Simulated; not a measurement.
Computed with an electronic-structure code on PBE0-D4/def2-TZVP structures; ΔE is electronic, products minus reactants. CBS: MP2 limit from def2 TZ/QZ plus the TZ coupled-cluster correction, frozen cores. This one scheme is used for every species. DFT in def2-TZVPP. B3LYP here is the variant with VWN-RPA as its local correlation; programs differ in this. Each species was taken in one conformer, which may not be the lowest.

Consider the silylene formation by 1,1-elimination: `O[SiH](O)/C=C/[SiH3]` → `C=C[SiH](O)O` + `[SiH2]`.

CCSD(T)/CBS gives +230.0 kJ/mol.

Q: Another level gave +243.5 kJ/mol. Which?
A. r2SCAN/def2-TZVPP
B. B3LYP-D4/def2-TZVPP
C. MP2/def2-TZVPP
D. B3LYP/def2-TZVPP

A: C. MP2/def2-TZVPP 243.5, B3LYP-D4 226.2, r2SCAN 247.9, B3LYP 213.5 kJ/mol.

Largest T1 diagnostic among the species: 0.014.

From PBE to PBE0 (25 % exact exchange), in def2-TZVPP and without D4, ΔE moves by +8.0 kJ/mol. The D4 term adds +12.8 kJ/mol with B3LYP and +7.1 kJ/mol with PBE0; it sums over pairs of atoms, weighted by their polarisabilities, and B3LYP, whose exchange is more repulsive, gets the larger term.

CCSD(T)/CBS has its own doubt, a few kJ/mol and more with outer-core shells, so smaller differences from it don't rank the levels.

Wall-clock times of runs on species here: PBE0-D4/def2-TZVP vibrational analysis (2 runs), 0.9 s to 2.1 min each. They ran on 2 to 4 threads of Arm Neoverse V2 (where recorded). Some shared hosts; development build.
